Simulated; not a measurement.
All-electron atom: N3+ in [He] 2s1.75 3d0.25 (fractional occupations, a model configuration). All-electron calculation, non-relativistic Kohn-Sham, RPBE, spin-polarised, spherical densities, point nucleus; open shells are filled with parallel spins first. Program: a radial shooting solver on a logarithmic mesh with Libxc functionals.

Local quantities along the radius. ELF = 1/(1 + alpha^2) is the electron localisation function; alpha = (tau - tau_W)/tau_unif compares the Pauli kinetic energy density with that of the uniform gas (summed over spins); r v_xc is r times the local exchange-correlation potential of spin up (hartree bohr); 4 pi r^2 rho is in e/bohr; -r V(r) is the screened charge that the Kohn-Sham potential of spin up presents (atomic units).

r (bohr),ELF,alpha,r v_xc,4 pi r^2 rho,-r V(r)
0.01419,1.000,6.581e-06,-0.1120,0.4384,6.890
0.01775,1.000,0.00001092,-0.1307,0.6526,6.853
0.02239,1.000,0.00001875,-0.1540,0.9726,6.806
0.02801,1.000,0.00003219,-0.1809,1.407,6.748
0.03505,1.000,0.00005658,-0.2126,1.996,6.676
0.0442,1.000,0.0001046,-0.2505,2.792,6.583
0.05529,1.000,0.0001967,-0.2920,3.743,6.473
0.06917,1.000,0.0003873,-0.3373,4.829,6.340
0.08724,1.000,0.0008304,-0.3866,5.975,6.179
0.1091,1.000,0.001869,-0.4334,6.906,5.999
0.1376,1.000,0.004774,-0.4759,7.412,5.792
0.1722,1.000,0.01331,-0.5043,7.215,5.575
0.2154,0.998,0.04307,-0.5106,6.249,5.344
0.2717,0.970,0.1756,-0.4835,4.636,5.088
0.3399,0.605,0.8082,-0.4381,2.967,4.835
0.4252,0.079,3.408,-0.4341,1.752,4.630
0.5363,0.034,5.337,-0.2439,1.295,4.222
0.6709,0.262,1.677,-0.4863,1.487,4.243
0.8394,0.915,0.3052,-0.6193,1.788,4.155
1.059,0.980,0.1414,-0.6608,1.708,3.997
1.324,0.897,0.3381,-0.5901,1.205,3.786
1.657,0.348,1.369,-0.4851,0.6305,3.593
2.089,0.034,5.316,-0.4567,0.2646,3.514
2.614,0.011,9.384,-0.3988,0.1243,3.427
3.27,0.009,10.50,-0.3203,0.06788,3.332
4.124,0.005,14.32,-0.3767,0.03055,3.380
5.16,0.001,27.70,-0.3454,0.008935,3.346
6.455,0.000,84.08,-0.1980,0.001348,3.198

On this mesh the ELF has minima near r = 0.54 bohr, which separate the shells, and maxima near 1.1 (0.98).

The calculation behind this took 0.06 s of wall time on one thread (processor not recorded).
